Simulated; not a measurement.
`BCBF`. Charge 0, multiplicity 1.

```json
{"atom": "B1", "x (Å)": "1.0041", "y (Å)": "-0.3091", "z (Å)": "-0.7916"}
{"atom": "C2", "x (Å)": "-0.3879", "y (Å)": "-0.4737", "z (Å)": "-0.1312"}
{"atom": "B3", "x (Å)": "-0.6189", "y (Å)": "0.6876", "z (Å)": "0.8817"}
{"atom": "F4", "x (Å)": "-0.6539", "y (Å)": "0.4330", "z (Å)": "2.1815"}
{"atom": "H5", "x (Å)": "1.2300", "y (Å)": "0.6422", "z (Å)": "-1.4832"}
{"atom": "H6", "x (Å)": "1.8777", "y (Å)": "-1.1051", "z (Å)": "-0.6056"}
{"atom": "H7", "x (Å)": "-1.1225", "y (Å)": "-0.2553", "z (Å)": "-0.9231"}
{"atom": "H8", "x (Å)": "-0.5647", "y (Å)": "-1.4506", "z (Å)": "0.3201"}
{"atom": "H9", "x (Å)": "-0.7640", "y (Å)": "1.8311", "z (Å)": "0.5513"}
```

Task: What are the harmonic wavenumbers in cm⁻¹ at PBE0-D4/def2-TZVP (finite differences of forces, unscaled)? (Best estimate.)

Result: the program gave: 72, 166, 246, 416, 692, 736, 822, 949, 1009, 1039, 1085, 1115, 1140, 1250, 1355, 1415, 2577, 2612, 2659, 3010, 3134.

Task: Is this a minimum?

Result: Yes, all 21 modes are real.

Task: Give the ideal-gas thermochemistry at 298.15 K and 1 bar (rigid rotor, harmonic oscillator; point group C1, symmetry number 1).

Result: Zero-point energy 164.5 kJ/mol; H(298) − E = 181.5 kJ/mol; entropy 304.9 J/(mol·K), of which translation 159.4, rotation 101.4, vibration 44.1; G(298) − E = 90.5 kJ/mol. Modes under 100 cm⁻¹ are hindered rotations or soft bends, so the harmonic entropy is rough.

Wall-clock times of runs on this molecule (9 atoms): PBE0-D4/def2-TZVP relaxation, 19 s; PBE0-D4/def2-TZVP vibrational analysis, 83 s. They ran on 2 threads of Arm Neoverse V2. The hosts were shared, so the times are rough. The program was a development build.
